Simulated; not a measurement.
Reactions of `N[Si]([SiH3])(Cl)Cl`.

Program: an electronic-structure code. Geometries: PBE0-D4/def2-TZVP. ΔE: electronic, gas phase. CCSD(T)/CBS adds triple-zeta CCSD(T) − MP2 to the extrapolated MP2 energy (def2 sets, frozen cores). This one scheme is used for every species. Open shells (•) are unrestricted, without spin–orbit coupling. Elements past krypton have def2 core potentials. For Sn outer-core shells are correlated without core-valence functions, which leaves a few kJ/mol of doubt a bond. Each species was taken in one conformer, which may not be the lowest.

Problem. Order these by ΔE at CCSD(T)/CBS, lowest first. (Best estimate.)
A. `N[Si]([SiH3])(Cl)Cl` → `Cl[SiH2]N[SiH2]Cl`
B. `N[Si]([SiH3])(Cl)Cl` + HCl → `N[Si](Cl)(Cl)Cl` + SiH₄
C. `N[Si]([SiH3])(Cl)Cl` + `O[SiH3]` → `N[Si]([SiH3])(Cl)O[SiH3]` + HCl
D. `N[Si]([SiH3])(Cl)Cl` + H₂O → `N[Si](O)([SiH3])Cl` + HCl
E. `N[Si]([SiH3])(Cl)Cl` → `N[Si](Cl)Cl`• + `[SiH3]`•
F. `N[Si]([SiH3])(Cl)Cl` + `O[CH2][SnH3]` → `[SiH3]O[CH2][SnH3]` + `N[SiH](Cl)Cl`
G. `N[Si]([SiH3])(Cl)Cl` → `N[Si]Cl` + `[SiH3]Cl`
H. `N[Si]([SiH3])(Cl)Cl` + `N=CO` → `N=C(O)[SiH3]` + `N[SiH](Cl)Cl`

Solution. B (-1.02 eV), F (-0.92 eV), A (-0.64 eV), C (-0.25 eV), D (+0.01 eV), H (+0.11 eV), G (+1.38 eV), E (+3.48 eV).

Largest T1 diagnostic: 0.015, for `[SiH3]`•.

Wall times of runs on species here: PBE0-D4/def2-TZVP vibrational analysis (17 runs), 0.8 s to 3.1 min each. They ran on 2 to 4 threads of various AMD EPYC, Arm Neoverse and Intel Xeon processors (where recorded). Some shared hosts; development build.
